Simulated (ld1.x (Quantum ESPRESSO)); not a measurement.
## Reading a pseudo-wave (americium)

Columns: radius, all-electron u(r) and pseudo u(r) of the 6d shell (level -11.36 eV) of americium in the configuration [Xe] 4f14 5d10 5f6 6s2 6p6 6d1 7s0.5 7p0; LDA (PZ), scalar-relativistic, TM semilocal scheme, ld1.x (Quantum ESPRESSO) 7.5.

```json
{"r (bohr)": "0.123", "all-electron": "0.0736", "pseudo": "-0.0006"}
{"r (bohr)": "0.245", "all-electron": "-0.1894", "pseudo": "-0.0044"}
{"r (bohr)": "0.368", "all-electron": "-0.0503", "pseudo": "-0.0144"}
{"r (bohr)": "0.490", "all-electron": "0.1800", "pseudo": "-0.0330"}
{"r (bohr)": "0.613", "all-electron": "0.2918", "pseudo": "-0.0622"}
{"r (bohr)": "0.735", "all-electron": "0.2698", "pseudo": "-0.1020"}
{"r (bohr)": "0.858", "all-electron": "0.1636", "pseudo": "-0.1529"}
{"r (bohr)": "0.980", "all-electron": "0.0225", "pseudo": "-0.2125"}
{"r (bohr)": "1.103", "all-electron": "-0.1243", "pseudo": "-0.2795"}
{"r (bohr)": "1.225", "all-electron": "-0.2575", "pseudo": "-0.3493"}
{"r (bohr)": "1.348", "all-electron": "-0.3721", "pseudo": "-0.4193"}
{"r (bohr)": "1.470", "all-electron": "-0.4643", "pseudo": "-0.4845"}
{"r (bohr)": "1.593", "all-electron": "-0.5364", "pseudo": "-0.5425"}
{"r (bohr)": "1.715", "all-electron": "-0.5894", "pseudo": "-0.5898"}
{"r (bohr)": "1.838", "all-electron": "-0.6269", "pseudo": "-0.6258"}
{"r (bohr)": "1.960", "all-electron": "-0.6506", "pseudo": "-0.6498"}
{"r (bohr)": "2.083", "all-electron": "-0.6634", "pseudo": "-0.6630"}
{"r (bohr)": "2.205", "all-electron": "-0.6669", "pseudo": "-0.6668"}
{"r (bohr)": "2.328", "all-electron": "-0.6632", "pseudo": "-0.6632"}
{"r (bohr)": "2.450", "all-electron": "-0.6537", "pseudo": "-0.6537"}
{"r (bohr)": "2.573", "all-electron": "-0.6396", "pseudo": "-0.6396"}
{"r (bohr)": "2.695", "all-electron": "-0.6220", "pseudo": "-0.6220"}
{"r (bohr)": "2.818", "all-electron": "-0.6016", "pseudo": "-0.6016"}
{"r (bohr)": "2.940", "all-electron": "-0.5794", "pseudo": "-0.5794"}
{"r (bohr)": "3.063", "all-electron": "-0.5557", "pseudo": "-0.5557"}
{"r (bohr)": "3.185", "all-electron": "-0.5313", "pseudo": "-0.5313"}
```

(1) How many radial nodes do the two functions have?

(2) At about which radius was the pseudo-wave matched?

(3) Is the pseudo-wave norm-conserving?

Answers

(1) The all-electron 6d function has n − l − 1 = 3; the pseudo-wave has 0, since the states of the same l below it are removed with the core.

(2) 2.45 bohr. The columns agree to 0.0005 from 2.08 bohr on; several derivatives are matched, so the curves merge somewhat inside the radius.

(3) Yes: the TM semilocal scheme keeps the norm inside the radius equal to the all-electron one, which fixes the energy derivative of the logarithmic derivative at the level.

Timing: the run behind this took 2.8 s of wall time on one thread (processor not recorded).
